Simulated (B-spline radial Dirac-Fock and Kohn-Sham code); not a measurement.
## Scattering functions of Bh⁶⁷⁺

System: Bh⁶⁷⁺, [Kr] 4d4 (predicted ground configuration).

Method: configuration-average Dirac-Fock orbitals. Computed with a radial B-spline solver. f₀ is the Fourier transform of the spherical electron density, S the Waller-Hartree incoherent function, and s = sin θ/λ.

```csv
s (Å⁻¹),f₀,S
0,40.000,0.000
0.08,39.947,0.048
0.1,39.917,0.075
0.12,39.881,0.108
0.16,39.789,0.191
0.19,39.703,0.269
0.24,39.528,0.427
0.3,39.267,0.660
0.37,38.894,0.991
0.46,38.312,1.500
0.57,37.459,2.232
0.71,36.175,3.301
0.88,34.382,4.736
1.1,31.818,6.689
1.37,28.549,9.060
1.7,24.756,11.765
2.11,20.786,14.768
2.63,17.099,18.018
3.26,14.072,21.143
4.06,11.241,24.155
5.04,8.501,27.059
6.27,6.293,29.936
7.79,5.028,32.514
```

f₀ starts at the number of electrons, 40, and has fallen to half at s ≈ 2.22 Å⁻¹. The sum of ⟨r²⟩ over the electrons is 1.123 bohr².
